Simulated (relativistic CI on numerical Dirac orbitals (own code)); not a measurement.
## Sensitivity of the levels of Db to α and to the nuclear radius

Computed by Dirac-Coulomb-Breit CI, KLI orbitals optimised for each configuration, valence Slater integrals scaled by 0.85, P86 correlation energy added to each configuration, derivatives by finite differences, QED left out (own radial code, finite nucleus).

Configuration list (outside the closed core [Rn] 5f14): 6d³7s², 6d²7s²7p, 6d7s²7p², 6d³7s7p, 6d⁴7s, 6d⁵, 6d²7s²8s, 6d³7s7d. Levels of other configurations are missing.

With x = (α/α₀)² − 1 an excitation energy changes as ω = ω₀ + qx; K = 2q/ω₀ is the relative enhancement. Terms are leading LS components, so labels can repeat. The field-shift factor is F = δν/δ⟨r²⟩ for the transition from the lowest level.

Lowest level 6d³7s² ⁴F3/2.

| Level | ω₀ (cm⁻¹) | q (cm⁻¹) | F (GHz/fm²) |
| --- | --- | --- | --- |
| 6d³7s² ⁴F5/2 | 3412.1 | 2619 | 11.4 |
| 6d²7s²7p ⁴G°5/2 | 3558.3 | -41480 | 90.3 |
| 6d³7s² ⁴P3/2 | 5812.2 | 3530 | 1.5 |
| 6d³7s² ⁴P1/2 | 6116.2 | 6877 | -11.6 |
| 6d³7s² ⁴F7/2 | 6204.9 | 3638 | 17.2 |
| 6d³7s² ⁴F9/2 | 8097.5 | 3932 | 17.7 |
| 6d²7s²7p ⁴F°3/2 | 9060.4 | -24160 | 19.6 |
| 6d³7s² ⁴P5/2 | 9835.1 | 4432 | 14.6 |
| 6d²7s²7p ²D°5/2 | 10666.9 | -33960 | 79.1 |
| 6d²7s²7p ⁴G°7/2 | 10741.8 | -35710 | 95.4 |
| 6d²7s²7p ²S°1/2 | 10764.3 | -30540 | 60.3 |
| 6d²7s²7p ⁴D°1/2 | 11026.1 | -24710 | 25.7 |
| 6d²7s²7p ⁴D°3/2 | 11114.6 | -28020 | 44.3 |

For a near-neutral ion this model can misplace configurations by up to about 10,000 cm⁻¹ (more where the count of f electrons changes) and terms by 10 to 25 % of their spread. Rates follow the energies as ν³ (E1, M1) or ν⁵ (E2), so they and the lifetimes can be off by large factors. The fine structure of a lone outer electron comes out too small, for d and f at times inverted, and misplaced configurations move strength between like terms.

Problem. Which transition from the lowest level has the largest |K|?

Solution. 6d²7s²7p ⁴G°5/2 at 3558.3 cm⁻¹, K = -23.3.
